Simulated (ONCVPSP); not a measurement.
# Configuration tests for polonium (ONCV)

ONCVPSP 4.0.1 input, shortened (lines: element, Z, core and valence counts, functional; n l f; lmax; l rc ep ncon nbas qcut; lloc lpopt rc5 dvloc0; l nproj debl; icmod fcfact rcfact), PBE, scalar-relativistic:

```
  Po 84.00   10    5        4      upf
    1    0    2.00
    2    0    2.00
    2    1    6.00
    3    0    2.00
    3    1    6.00
    3    2   10.00
    4    0    2.00
    4    1    6.00
    4    2   10.00
    4    3   14.00
    5    0    2.00
    5    1    6.00
    5    2   10.00
    6    0    2.00
    6    1    4.00
    2
    0    1.25    0.00    3    7    8.30
    1    1.45    0.00    4    8   10.20
    2    1.85    0.00    4    8    9.60
    4    5    0.85    3.00
    0    2    2.70
    1    2    0.80
    2    2    0.80
    0    0.00    0.00
```

In the d channel the program set the typed energies aside and used -1.221, 0.250 Ha.

Energies are relative to the spin-unpolarised reference configuration 5s2 5p6 5d10 6s2 6p4; without spin polarisation the order of configurations can differ from experiment.

```json
{"valence configuration": "5s2 5p6 5d10 6s2 6p3", "charge": "+1", "ΔE all-electron (eV)": "9.210", "error AE − PS (meV)": "-3.9"}
{"valence configuration": "5s2 5p6 5d10 6s1 6p5", "charge": "0", "ΔE all-electron (eV)": "11.456", "error AE − PS (meV)": "-2.1"}
```

What are ΔE and the potential's error for 5s2 5p6 5d10 6s2 6p2?

ΔE = 26.205 eV all-electron; the error (AE − PS) is -12 meV.

What are ΔE and the potential's error for 5s2 5p6 5d10 6s2 6p1?

ΔE = 51.714 eV all-electron; the error (AE − PS) is -24 meV.

Note: no bound ghost flagged; GHOST(+) flagged for s at 29.4 eV, p at 309.3 eV.

Timing: the ONCVPSP run behind this took 4.2 s on one thread (processor not recorded).
